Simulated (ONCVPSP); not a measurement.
# PBE ONCV dataset for bismuth, scalar-relativistic all-electron reference.

ONCVPSP 4.0.1 was run on this input:

```
# ATOM AND REFERENCE CONFIGURATION
# atsym  z   nc   nv     iexc    psfile
  Bi 83.00   13    2        4      upf
#
#   n    l    f
    1    0    2.00
    2    0    2.00
    2    1    6.00
    3    0    2.00
    3    1    6.00
    3    2   10.00
    4    0    2.00
    4    1    6.00
    4    2   10.00
    4    3   14.00
    5    0    2.00
    5    1    6.00
    5    2   10.00
    6    0    2.00
    6    1    3.00
#
# PSEUDOPOTENTIAL AND OPTIMIZATION
# lmax
    1
#
#   l,   rc,      ep,       ncon, nbas, qcut
    0    1.95    0.00    5    9    4.10
    1    2.00    0.00    5    8    3.90
#
# LOCAL POTENTIAL
# lloc, lpopt,  rc(5),   dvloc0
    4    5    1.85    6.00
#
# VANDERBILT-KLEINMAN-BYLANDER PROJECTORs
# l, nproj, debl
    0    2    2.20
    1    2    1.50
#
# MODEL CORE CHARGE
# icmod, fcfact, rcfact
    0    0.00    0.00
#
# LOG DERIVATIVE ANALYSIS
# epsh1, epsh2, depsh
   -2.00    5.00    0.02
#
# OUTPUT GRID
# rlmax, drl
    6.00    0.01
#
# TEST CONFIGURATIONS
# ncnf
    4
# nvcnf
#   n    l    f
    2
    6    0    2.00
    6    1    2.00
#
    2
    6    0    2.00
    6    1    1.00
#
    2
    6    0    2.00
    6    1    0.00
#
    2
    6    0    1.00
    6    1    3.00
#
```

Command:

```bash
oncvpsp.x < Bi.dat > Bi.out
```

Output (shortened: citation, most of the input echo, consistency checks and plot data are left out):

```
ONCVPSP  (Optimized Norm-Conservinng Vanderbilt PSeudopotential)
scalar-relativistic version 4.0.1

#   n    l    f        energy (Ha)
    1    0    2.00    -3.3327542E+03
    2    0    2.00    -5.9879428E+02
    2    1    6.00    -5.1208138E+02
    3    0    2.00    -1.4454215E+02
    3    1    6.00    -1.1977608E+02
    3    2   10.00    -9.4941820E+01
    4    0    2.00    -3.3177485E+01
    4    1    6.00    -2.5065335E+01
    4    2   10.00    -1.5804416E+01
    4    3   14.00    -5.6076719E+00
    5    0    2.00    -5.7986858E+00
    5    1    6.00    -3.5227282E+00
    5    2   10.00    -9.9525491E-01
    6    0    2.00    -5.3201880E-01
    6    1    3.00    -1.6798113E-01

Reference configufation results
  iterations    22
  all-electron total energy (Ha)   -2.15307709D+04

Begin loop to  construct optimized pseudo wave functions
and semi-local pseudopoentials for all angular momenta

   Wellstate for l =  0  n =  8
     eigenvalue =   1.6680
     asymptotic potential =   2.1680
     half-point radius =  4.3196

Calculating optimized projector #   1

 for l=   0

    Fraction of norm inside rc  0.419091
    Optimizing pswf for qcut=   4.10 a_B^-1,  ecut=   8.41 Ha
    Residual kinetic energy error=  2.61D-04 Ha
 ERROR pspot:  first pseudo wave function has node,          program will stop
 ERROR pspot: try changing psp parameters for this l
```

The run stopped because the optimised pseudo-wave of the first projector has a node, so the radial equation cannot be inverted for a potential.

The run took about 0.28 s on one core of a shared server CPU.
